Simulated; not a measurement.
Values are calculated unless marked as measured or tabulated.
A nucleus of charge 101.5 with 101 electrons, configuration [Rn] 5f13 7s2. Level of theory: scalar-relativistic Kohn-Sham, PBEsol, spin-polarised, spherical densities, finite nucleus; open shells are filled with parallel spins first (spin-orbit coupling, left out, can overturn this in heavy ions); Fermi nuclear charge, rms radius 5.89 fm (estimated from 0.836 A^(1/3) + 0.57 fm) (a radial shooting solver on a logarithmic mesh with Libxc functionals).

Radial electron density D(r) = 4 pi r^2 rho(r):

```
   r/bohr * D(r) (the largest magnitude, 206, reaches the edge; | marks zero)
0.0004964 |   *
0.0005825 |    *
0.0006835 |     *
0.0008021 |       *
0.0009413 |        *
 0.001096 |          *
 0.001286 |            *
 0.001509 |               *
 0.001771 |                  *
 0.002078 |                     *
 0.002439 |                        *
 0.002862 |                           *
 0.003359 |                               *
 0.003941 |                                  *
 0.004588 |                                    *
 0.005385 |                                      *
 0.006319 |                                       *
 0.007415 |                                        *
 0.008702 |                                       *
  0.01021 |                                     *
  0.01198 |                                   *
  0.01406 |                                  *
   0.0165 |                                   *
  0.01921 |                                     *
  0.02255 |                                          *
  0.02646 |                                               *
  0.03105 |                                                    *
  0.03644 |                                                      *
  0.04276 |                                                    *
  0.05018 |                                                *
  0.05888 |                                           *
   0.0691 |                                           *
  0.08044 |                                               *
   0.0944 |                                                    *
   0.1108 |                                                    *
     0.13 |                                              *
   0.1526 |                                      *
    0.179 |                                  *
   0.2101 |                                     *
   0.2465 |                                        *
   0.2893 |                                    *
   0.3368 |                           *
   0.3953 |                  *
   0.4638 |              *
   0.5443 |              *
   0.6388 |             *
   0.7496 |           *
   0.8797 |        *
    1.032 |      *
    1.211 |    *
     1.41 |   *
    1.655 | *
    1.942 |*
    2.279 |*
    2.675 *
    3.139 *
    3.683 *
    4.322 *
    5.072 *
    5.905 *
    6.929 *
    8.132 *
    9.543 *
     11.2 *
```

D(r) has 5 maxima, at r = 0.00690, 0.0364, 0.104, 0.249, 0.562 bohr, and minima at 0.0146, 0.0648, 0.180, 0.511 bohr, inside which lie 1.80, 10.73, 30.33, 63.68 electrons.

The run behind this needed 0.48 s (wall time) on one thread (processor not recorded).
